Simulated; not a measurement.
CH₆AlGaOSi (`C[SiH2][Al]1[O][GaH]1`). Total charge 0; spin multiplicity 1.

Cartesian coordinates in Å:
```
C 1.7450 1.1224 0.8423
Si 1.2098 -0.5030 0.0661
Al -1.1907 -0.5314 -0.4713
O -2.2745 -1.4864 -1.3774
Ga -3.5124 -0.2148 -0.7336
H 1.1898 1.3168 1.7622
H 2.8096 1.0971 1.0849
H 1.5710 1.9573 0.1603
H 1.4843 -1.6328 1.0019
H 1.9869 -0.7630 -1.1805
H -5.0188 -0.3624 -1.1548
```

What are the harmonic wavenumbers in cm⁻¹ at PBE0-D4/def2-TZVP (finite differences of forces, unscaled)? (An estimate is asked.)

Computed: 9, 60, 91, 163, 175, 231, 374, 398, 402, 512, 568, 586, 656, 704, 847, 876, 888, 926, 1277, 1451, 1452, 1926, 2187, 2196, 3054, 3140, 3142.

Wall time of a run on this molecule: PBE0-D4/def2-TZVP vibrational analysis, 3.3 min. It ran on 4 threads of Intel Xeon Platinum 8488C. Shared host; development build.
